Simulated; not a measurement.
`O=C1N[Si]1(O)F` + `BC=NB` → `O=C1N[SiH]1F` + `B/C=N\BO`  (redistribution)

Isolated molecules relaxed with PBE0-D4/def2-TZVP; ΔE leaves out vibrations. CBS: MP2 limit from def2 TZ/QZ plus the TZ coupled-cluster correction, frozen cores. Functionals use def2-TZVPP. B3LYP here is the variant with VWN-RPA as its local correlation; programs differ in this. HSE06 is defined as in plane-wave codes. One conformer a species, not always the lowest. Close contacts that the SMILES don't draw, and that count in the energies: N···B 1.92 Å in `B/C=N\BO`.

```json
{"level": "LDA (SPW92)", "ΔE (kJ/mol)": "2.8", "difference from CCSD(T)/CBS": "-19.0"}
{"level": "PBE-D4", "ΔE (kJ/mol)": "13.5", "difference from CCSD(T)/CBS": "-8.3"}
{"level": "revPBE-D4", "ΔE (kJ/mol)": "15.4", "difference from CCSD(T)/CBS": "-6.4"}
{"level": "BLYP-D4", "ΔE (kJ/mol)": "29.1", "difference from CCSD(T)/CBS": "7.3"}
{"level": "r2SCAN-D4", "ΔE (kJ/mol)": "20.5", "difference from CCSD(T)/CBS": "-1.3"}
{"level": "PBE0-D4", "ΔE (kJ/mol)": "15.1", "difference from CCSD(T)/CBS": "-6.7"}
{"level": "B3LYP-D4", "ΔE (kJ/mol)": "29.0", "difference from CCSD(T)/CBS": "7.2"}
{"level": "r2SCANh-D4", "ΔE (kJ/mol)": "20.3", "difference from CCSD(T)/CBS": "-1.5"}
{"level": "r2SCAN0-D4", "ΔE (kJ/mol)": "20.2", "difference from CCSD(T)/CBS": "-1.6"}
{"level": "HSE06-D4", "ΔE (kJ/mol)": "15.2", "difference from CCSD(T)/CBS": "-6.6"}
{"level": "BHLYP-D4", "ΔE (kJ/mol)": "33.2", "difference from CCSD(T)/CBS": "11.4"}
{"level": "CAM-B3LYP-D4", "ΔE (kJ/mol)": "26.4", "difference from CCSD(T)/CBS": "4.6"}
{"level": "ωB97X-V", "ΔE (kJ/mol)": "18.8", "difference from CCSD(T)/CBS": "-3.0"}
{"level": "ωB97M-V", "ΔE (kJ/mol)": "17.6", "difference from CCSD(T)/CBS": "-4.2"}
{"level": "B2PLYP", "ΔE (kJ/mol)": "24.0", "difference from CCSD(T)/CBS": "2.2"}
{"level": "PBE-QIDH", "ΔE (kJ/mol)": "13.7", "difference from CCSD(T)/CBS": "-8.1"}
{"level": "PBE", "ΔE (kJ/mol)": "13.6", "difference from CCSD(T)/CBS": "-8.2"}
{"level": "revPBE", "ΔE (kJ/mol)": "17.0", "difference from CCSD(T)/CBS": "-4.8"}
{"level": "BLYP", "ΔE (kJ/mol)": "29.7", "difference from CCSD(T)/CBS": "7.9"}
{"level": "r2SCAN", "ΔE (kJ/mol)": "20.5", "difference from CCSD(T)/CBS": "-1.3"}
{"level": "PBE0", "ΔE (kJ/mol)": "15.1", "difference from CCSD(T)/CBS": "-6.7"}
{"level": "B3LYP", "ΔE (kJ/mol)": "29.2", "difference from CCSD(T)/CBS": "7.4"}
{"level": "r2SCAN0", "ΔE (kJ/mol)": "20.2", "difference from CCSD(T)/CBS": "-1.6"}
{"level": "HSE06", "ΔE (kJ/mol)": "15.1", "difference from CCSD(T)/CBS": "-6.7"}
{"level": "BHLYP", "ΔE (kJ/mol)": "33.1", "difference from CCSD(T)/CBS": "11.3"}
{"level": "CAM-B3LYP", "ΔE (kJ/mol)": "26.4", "difference from CCSD(T)/CBS": "4.6"}
{"level": "LC-ωPBE", "ΔE (kJ/mol)": "12.4", "difference from CCSD(T)/CBS": "-9.4"}
{"level": "RPA@PBE/def2-TZVPP", "ΔE (kJ/mol)": "15.4", "difference from CCSD(T)/CBS": "-6.4"}
{"level": "HF/def2-SVP", "ΔE (kJ/mol)": "19.4", "difference from CCSD(T)/CBS": "-2.4"}
{"level": "MP2/def2-SVP", "ΔE (kJ/mol)": "-16.5", "difference from CCSD(T)/CBS": "-38.3"}
{"level": "CCSD/def2-SVP", "ΔE (kJ/mol)": "-5.0", "difference from CCSD(T)/CBS": "-26.8"}
{"level": "CCSD(T)/def2-SVP", "ΔE (kJ/mol)": "-10.1", "difference from CCSD(T)/CBS": "-31.9"}
{"level": "HF/def2-TZVPP", "ΔE (kJ/mol)": "45.5", "difference from CCSD(T)/CBS": "23.7"}
{"level": "MP2/def2-TZVPP", "ΔE (kJ/mol)": "11.7", "difference from CCSD(T)/CBS": "-10.1"}
{"level": "SCS-MP2/def2-TZVPP", "ΔE (kJ/mol)": "18.7", "difference from CCSD(T)/CBS": "-3.1"}
{"level": "CCSD/def2-TZVPP", "ΔE (kJ/mol)": "24.5", "difference from CCSD(T)/CBS": "2.7"}
{"level": "CCSD(T)/def2-TZVPP", "ΔE (kJ/mol)": "19.7", "difference from CCSD(T)/CBS": "-2.1"}
{"level": "HF/def2-QZVPP", "ΔE (kJ/mol)": "45.8", "difference from CCSD(T)/CBS": "24.0"}
{"level": "MP2/CBS(def2)", "ΔE (kJ/mol)": "13.8", "difference from CCSD(T)/CBS": "-8.0"}
{"level": "CCSD/CBS(def2)", "ΔE (kJ/mol)": "26.6", "difference from CCSD(T)/CBS": "4.8"}
{"level": "CCSD(T)/CBS", "ΔE (kJ/mol)": "21.8", "difference from CCSD(T)/CBS": "0"}
```

Largest T1 diagnostic among the species: 0.017.

Leaving LDA and LC-ωPBE aside and taking each functional with its dispersion term where it has one, the values spread over 19.7 kJ/mol, from PBE-D4 to BHLYP-D4. LDA lies −10.8 kJ/mol from PBE without D4. At CCSD(T), def2-SVP lies −31.9 kJ/mol from the extrapolated value and def2-TZVPP −2.1 kJ/mol. From BLYP to BHLYP (50 % exact exchange), in def2-TZVPP and without D4, ΔE moves by +3.4 kJ/mol.

CCSD(T)/CBS has its own doubt, a few kJ/mol and more with outer-core shells, so smaller differences from it don't rank the levels.

Wall times of runs on species here (7 to 10 atoms): revPBE-D4/def2-TZVPP single point (4 runs), 1.7 to 2.6 s each; PBE0-D4/def2-TZVPP single point (4 runs), 2.2 to 3.5 s each; B3LYP-D4/def2-TZVPP single point (4 runs), 2.9 to 5.5 s each; r2SCAN0-D4/def2-TZVPP single point (4 runs), 4.1 to 6 s each; wB97M-V/def2-TZVPP single point (4 runs), 9 to 14 s each; CCSD(T)/def2-TZVPP single point (4 runs), 45 s to 2.6 min each. They ran on 2 to 4 threads of Arm Neoverse V1 or Arm Neoverse V2. The hosts were shared, and the program was a development build.
